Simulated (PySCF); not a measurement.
Ranking problems on computed properties.

Species are written as SMILES; each is one conformer at its optimised geometry, gas phase, non-relativistic unless stated; the electronic structure was computed with PySCF and density fitting.

The conformers computed, where there is a choice (atom-mapped SMILES and torsion angles):
- `[CH2:1]=[CH:2][CH2:3][Si@@H:4]([F:5])[PH3+:6]`: C1–C2–C3–Si4 96°, C2–C3–Si4–F5 -136°
- `[CH2:1]=[N:2][c:3]1[cH:4][cH:5][o:6][cH:7]1`: C1–N2–C3–C4 -149°
- `[CH2:1]=[C:2]=[C:3]=[CH:4][C:5]([NH2:6])=[O:7]`: C3–C4–C5–N6 0°, H–N6–C5–C4 180°, H–N6–C5–C4 0°
- `[OH:1][c:2]1[cH:3][cH:4][cH:5][n:6][cH:7]1`: H–O1–C2–C3 180°
- `[CH2:1]=[P:2]1([CH2:3][CH3:4])[CH2:5][CH2:6]1`: C1–P2–C3–C4 -106°
- `[CH2:1]=[CH:2][CH2:3][PH:4][CH2:5][CH3:6]`: C1–C2–C3–P4 -109°, C2–C3–P4–C5 165°, C3–P4–C5–C6 -169°
- `[H]/[P:3]=[C:2](/[CH3:1])[CH:4]([CH3:5])[CH3:6]`: C1–C2–C4–C5 -77°
- `[CH2:1]=[CH:2][c:3]1[n:4][n:5][cH:6][o:7]1`: C1–C2–C3–N4 180°
- `[CH2:1]=[P:2][C@H:3]([CH3:4])[CH2:5][CH3:6]`: C1–P2–C3–C4 -88°, P2–C3–C5–C6 -66°

(1) Rank by HOMO–LUMO gap, highest first (CAM-B3LYP/def2-SVPD at GFN2-xTB geometries).
A. `P1(=C)(CC)CC1`
B. `C=Nc1ccoc1`
C. `C=C=C=CC(N)=O`
D. `C=CC[Si@@H](F)[PH3+]`
E. `Oc1cccnc1`

(2) Give the two extremes of that set in kcal/mol.

(3) Rank by lowest triplet excitation (Tamm–Dancoff), lowest first (TDA CAM-B3LYP/def2-SVPD at GFN2-xTB geometries).
A. `C=Cc1nnco1`
B. `C=CC[Si@@H](F)[PH3+]`
C. `C=P[C@H](C)CC`
D. `C=CCPCC`
E. `P1(CC)(=C)CC1`
F. `[H]/P=C(/C)C(C)C`

(4) By how much do the two ends of that ranking differ?

(5) Rank by HOMO energy, lowest first (CAM-B3LYP/def2-SVPD at GFN2-xTB geometries).
A. `O=C1C=CCO1`
B. `C=P1(CC)CC1`
C. `[PH3+][Si@@H](CC=C)F`
D. `C=Cc1nnco1`

(6) Rank by smallest rotational constant, highest first (GFN2-xTB).
A. `C1=COC=CO1`
B. `C=CC[Si@@H](F)[PH3+]`
C. `C=NC1=COC=C1`
D. `C=P[C@H](C)CC`
E. `C=P1(CC)CC1`

(7) By how much do the two ends of that ranking differ?

(8) Rank by dipole moment, lowest first (CAM-B3LYP/def2-SVPD at GFN2-xTB geometries).
A. `[H]/P=C(/C)C(C)C`
B. `C=Nc1ccoc1`
C. `O=C1C=CCO1`
D. `P1(CC1)(CC)=C`
E. `C=Cc1nnco1`
F. `C=C=C=CC(N)=O`

(9) Give the two extremes of that set in atomic units.

(10) Rank by lowest singlet excitation, lowest first (TDDFT CAM-B3LYP/def2-SVPD at GFN2-xTB geometries).
A. `C=CC[Si@@H](F)[PH3+]`
B. `C=P[C@H](C)CC`
C. `Oc1cccnc1`
D. `C=C=C=CC(N)=O`

Answers

(1) D (8.61 eV), E (8.47 eV), B (7.84 eV), A (7.64 eV), C (7.29 eV).

(2) `C=C=C=CC(N)=O`: 168 kcal/mol; `C=CC[Si@@H](F)[PH3+]`: 199 kcal/mol.

(3) F (2.71 eV), C (2.89 eV), A (3.37 eV), E (3.54 eV), B (4.26 eV), D (4.38 eV).

(4) By 1.67 eV, between `C=CCPCC` and `[H]/P=C(/C)C(C)C`.

(5) C (-13.29 eV), A (-9.60 eV), D (-8.78 eV), B (-6.51 eV).

(6) A (2.912 GHz), E (1.878 GHz), C (1.694 GHz), D (1.546 GHz), B (1.218 GHz).

(7) By 1.694 GHz, between `C1=COC=CO1` and `C=CC[Si@@H](F)[PH3+]`.

(8) B (1.17 D), A (1.87 D), D (3.00 D), E (3.59 D), F (4.78 D), C (5.27 D).

(9) `C=Nc1ccoc1`: 0.46 au; `O=C1C=CCO1`: 2.07 au.

(10) D (3.74 eV), B (4.50 eV), C (5.08 eV), A (5.64 eV).

Wall-clock times: TDDFT B3LYP/def2-SVPD (10 atoms), 14 s; TDDFT CAM-B3LYP/def2-SVPD (10 runs, 10 to 17 atoms), 20 to 91 s each. They ran on one thread of Arm Neoverse V2 (where recorded). The times give a sense of scale, and aren't a controlled comparison. Some hosts were shared with other jobs.
